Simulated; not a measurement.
Exchange energies: the exact (Fock) value of the Kohn-Sham orbitals and density-functional approximations, as 100 (|E| - |E exact|)/|E exact|, negative where the magnitude is too small. Species: Au [Xe] 4f14 5d10 6s1; O4+ [He] 2s2; Ra2+ [Rn]. Calculated with a radial shooting solver on a logarithmic mesh with Libxc functionals: non-relativistic Kohn-Sham, LDA (Slater exchange, Perdew-Wang correlation), spin-polarised, spherical densities, point nucleus. Every spin shell is full or empty, so the densities are truly spherical. Functionals are evaluated on that one density, not self-consistently.

functional             Au       O4+      Ra2+
exact (hartree)  -337.981  -5.91928  -401.012
LDA                 -3.77    -12.68     -3.69
PBE                 -0.30     -0.92     -0.38
revPBE              -0.21     +0.27     -0.30
OPTX                +1.93     -0.01     +1.96
SOGGA               -1.77     -5.35     -1.78
G96                 +0.51     -0.10     +0.43
EV93                -0.47     +4.53     -0.59
APBE                +0.29     +0.64     +0.19
TPSS                -0.38     +0.53     -0.49
revTPSS             -0.86     +0.31     -0.93
r2SCAN              -0.14     -0.45     -0.23
MS2                 -0.63     +0.56     -0.71
TASK                -1.81     -2.99     -1.78

Cost: 3 timed runs behind this took 0.12 to 0.44 s of wall time each, on one thread (processor not recorded).
